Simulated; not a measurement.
Stepwise reaction of `C[N](C)[Ga]([OH])[N](C)C` with ammonia, as a gas-phase model of exchange steps in deposition or etching. ΔE in kJ/mol.

Computed with an electronic-structure code on PBE0-D4/def2-TZVP structures; ΔE is electronic, products minus reactants. CCSD(T)/CBS adds triple-zeta CCSD(T) − MP2 to the extrapolated MP2 energy (def2 sets, frozen cores). This one scheme is used for every species. Functionals use def2-TZVPP. B3LYP here is the variant with VWN-RPA as its local correlation; programs differ in this. For Ga outer-core shells are correlated without core-valence functions, which leaves a few kJ/mol of doubt a bond. Scalar relativity is left out up to krypton. Each species was taken in one conformer, which may not be the lowest.

```csv
step,reaction,PBE-D4,B3LYP-D4,ωB97M-V,CCSD(T)/CBS
2,`C[N](C)[Ga]([NH2])[OH]` + NH₃ → `[NH2][Ga]([NH2])[OH]` + `CNC`,1.4,1.0,-2.9,0.1
```

**Question.** Give the row of step 1, `C[N](C)[Ga]([OH])[N](C)C` + NH₃ → `C[N](C)[Ga]([NH2])[OH]` + `CNC`. (An estimate is asked.)

**Answer.** Computed: 
```json
{"step": "1", "reaction": "`C[N](C)[Ga]([OH])[N](C)C` + NH₃ → `C[N](C)[Ga]([NH2])[OH]` + `CNC`", "PBE-D4": "-1.6", "B3LYP-D4": "-1.5", "ωB97M-V": "-5.3", "CCSD(T)/CBS": "-2.2"}
```

**Question.** By hand: ΔE of the 2 steps together at CCSD(T)/CBS.

**Answer.** (-2.2) + (0.1) = -2.1 kJ/mol, or -1.1 kJ/mol a step.

In ΔE the steps differ by no more than 2.3 kJ/mol. PBE-D4 differs from CCSD(T)/CBS by 0.6 to 1.3 kJ/mol a step. Only this route is followed, and other bonds may react first. Isolated molecules leave out the surface, adducts and barriers. Largest T1 diagnostic: 0.013.

Wall-clock times of runs on species here (4 to 21 atoms): PBE-D4/def2-TZVPP single point (5 runs), 1.1 to 5.5 s each on 2 to 4 threads, plus one NVIDIA H100 GPU for 2 of the runs; PBE0-D4/def2-TZVP vibrational analysis (3 runs), 7.5 to 79 s each on 2 to 4 threads. They ran on AMD EPYC 7R13 or Arm Neoverse V2 (where recorded). Some hosts and some GPUs were shared, so the times are rough. The program was a development build.
